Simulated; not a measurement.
Values are calculated unless marked as measured or tabulated.
All-electron atom: Ac2+ in [Rn] 7s1.

Level of theory: scalar-relativistic Kohn-Sham, r2SCAN, spin-unpolarised, spherical densities, finite nucleus; meta-GGA in the generalised Kohn-Sham scheme; Fermi nuclear charge, rms radius 5.6697 fm (a radial shooting solver on a logarithmic mesh with Libxc functionals).

Energy parts (eV):
part                       energy
total                  -699167.14
kinetic                 810798.90
electron-nucleus      -1758769.40
Hartree                 260906.85
exchange-correlation    -12103.49

Orbitals (lengths in bohr, moments of r in powers of bohr):
orbital	occ.	eigenvalue (eV)	<r^4>	<1/r>
1s	2	-107128.0	2.336e-07	115.7
2s	2	-19824.12	0.00003249	27.27
2p	6	-16655.39	0.00002868	23.16
3s	2	-4968.469	0.001147	10.09
3p	6	-4077.611	0.001339	8.917
3d	10	-3261.283	0.001034	8.295
4s	2	-1253.640	0.02366	4.379
4p	6	-961.1307	0.03239	3.888
4d	10	-651.0606	0.04152	3.508
4f	14	-318.0471	0.05198	3.152
5s	2	-281.0584	0.4620	1.934
5p	6	-192.9289	0.7616	1.676
5d	10	-95.9203	1.695	1.372
6s	2	-55.5659	11.76	0.8173
6p	6	-34.4571	26.37	0.6621
7s	1	-14.3672	347.8	0.3361

The highest occupied level is 7s at -14.367 eV. The electron density at the nucleus is 5.308e+06 e/bohr^3 (large components only).

The calculation behind this took 0.16 s (wall time) on one thread (processor not recorded).
